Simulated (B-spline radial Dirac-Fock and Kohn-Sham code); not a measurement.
These are calculated numbers from an atomic code on a B-spline grid; the model is one-electron (LDA, Dirac) transition rates at Dirac-Fock energies. Free neutral atoms.

Question: Order these holes by natural width, smallest first.
A. Pr M5 (3d5/2)
B. Dy M5 (3d5/2)
C. As K (1s)
D. Ba M4 (3d3/2)
E. Mc K (1s)

Answer: D (0.706 eV), A (0.808 eV), B (1.17 eV), C (2.05 eV), E (220 eV).
